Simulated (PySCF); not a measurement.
Ge(H)(Cl)2(Me) (CH4Cl2Ge), SMILES [CH3][GeH]([Cl])[Cl]. Heavy atoms are numbered as in [GeH:1]([CH3:2])([Cl:3])[Cl:4]. Hydrogens are named by the atom that carries them.

Coordinates come from a PBE0-D3(BJ)/def2-SVP optimisation.

Calculation: PBE0/def2-TZVP (PySCF).

ESP charges are fitted to the potential on shells at 1.4 to 2.0 van der Waals radii. Atomic charges (e), one atom of each kind:

```tsv
atom	IAO	Mulliken	Löwdin	meta-Löwdin	ESP fit
Ge1 (GeH)	0.90	0.56	-0.05	0.80	0.39
C2 (CH3)	___	-0.46	-0.50	-0.56	-0.61
Cl3	-0.32	-0.31	0.10	-0.31	-0.19
H on Ge1	___	0.04	-0.04	-0.05	0.00
H on C2	___	0.16	0.14	0.14	0.20
```

Question: Fill in the missing entries. (The exact figures need the calculation; the answer reports its results.)

Answer: 
- C2 (CH3), IAO: -0.70
- H on Ge1, IAO: -0.08
- H on C2, IAO: 0.17
